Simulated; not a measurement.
The numbers below are computed, except where a source is named.
Initial-state core-level shifts of neutral neptunium when its valence configuration changes from [Rn] 5f4 6d1 7s2. Level of theory: scalar-relativistic Kohn-Sham, PBE, spin-unpolarised, spherical densities, point nucleus (a radial shooting solver on a logarithmic mesh with Libxc functionals). Shifts are changes of the shell-averaged eigenvalues in eV (positive: less bound).

valence              2s       3d       4p       5s
5f4 7s2 7p1      -2.511   -2.488   -2.482   -2.483
5f5 6d1 7s1      +4.468   +4.698   +4.669   +4.639
5f2 6d3 7s2      -9.734  -10.446  -10.297  -10.036
5f4 6d3          +1.364   +1.341   +1.332   +1.343
5f4 6d2 7s1      +0.791   +0.778   +0.773   +0.778
5f3 6d2 7s2      -4.656   -4.979   -4.922   -4.826
5f3.5 6d3 7p0.5  -1.613   -1.783   -1.771   -1.727

Time and hardware: 8 timed runs behind this took 0.26 to 0.6 s of wall time each (median 0.28 s), on one thread (processor not recorded).
